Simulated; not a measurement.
Values are calculated unless marked as measured or tabulated.
All-electron atom: Cs IV in [Kr] 4d9 5s2 5p4 4f1 (not the ground configuration).

Level of theory: scalar-relativistic Kohn-Sham, BLYP, spin-polarised, spherical densities, finite nucleus; open shells are filled with parallel spins first (spin-orbit coupling, left out, can overturn this in heavy ions); Fermi nuclear charge, rms radius 4.8041 fm (a radial shooting solver on a logarithmic mesh with Libxc functionals).

Energy parts (hartree):
| part | energy |
|---|---|
| total | -7781.9924 |
| kinetic | 8199.2617 |
| electron-nucleus | -18765.6884 |
| Hartree | 2975.9056 |
| exchange-correlation | -191.4712 |

Orbitals (lengths in bohr, moments of r in powers of bohr; <r^-3> diverges for s and p1/2):
orbital,occ.,eigenvalue (hartree),<r^-3>,<r^2>,<1/r>
1s up,1,-1317.113,-,0.0009251,59.39
1s down,1,-1317.108,-,0.0009251,59.39
2s up,1,-207.8002,-,0.01483,13.64
2s down,1,-207.7834,-,0.01483,13.64
2p up,3,-186.5787,6590,0.01177,13.00
2p down,3,-186.5637,6590,0.01177,13.00
3s up,1,-44.24135,-,0.1022,4.918
3s down,1,-44.22533,-,0.1021,4.918
3p up,3,-37.41270,1285,0.1022,4.670
3p down,3,-37.39524,1285,0.1022,4.670
3d up,5,-27.39061,177.0,0.08827,4.426
3d down,5,-27.36993,177.0,0.08821,4.427
4s up,1,-9.38077,-,0.5408,2.026
4s down,1,-9.30968,-,0.5406,2.026
4p up,3,-7.18712,266.1,0.6156,1.865
4p down,3,-7.11583,266.2,0.6152,1.866
4d up,5,-3.98867,29.22,0.7937,1.602
4d down,4,-3.91646,29.27,0.7919,1.603
4f up,1,-0.78790,2.364,2.556,0.9638
4f down,0,-0.71472,2.335,2.739,0.9530
5s up,1,-2.06455,-,3.037,0.7998
5s down,1,-1.98069,-,3.069,0.7978
5p up,3,-1.51759,40.11,3.976,0.6921
5p down,1,-1.43887,39.18,4.089,0.6843
5d up,0,-0.82146,3.001,7.381,0.5023
5d down,0,-0.76891,2.663,8.031,0.4799
6s up,0,-0.72218,-,14.32,0.3603
6s down,0,-0.70385,-,14.90,0.3517
6p up,0,-0.57005,9.245,19.16,0.3124

The highest occupied level is 4f up at -21.440 eV. The configuration is held as typed, so some empty levels lie below it. The spin density at the nucleus is -1.8900 e/bohr^3 (1s -0.6080, 2s -0.9775, 3s -0.3645, 4s -0.2379, 5s 0.2979). Summed over all electrons, <r^2> = 38.39 bohr^2, which gives a Langevin (diamagnetic) susceptibility term of -30.4 x 10^-6 cm^3/mol. The density falls to 0.001 e/bohr^3 at r = 3.63 bohr. Spin moment in Bohr magnetons: 4. The electron density at the nucleus is 3.067e+05 e/bohr^3 (large components only).

The run behind this took 0.37 s on one thread of Arm Neoverse N1. The host was shared with other jobs.
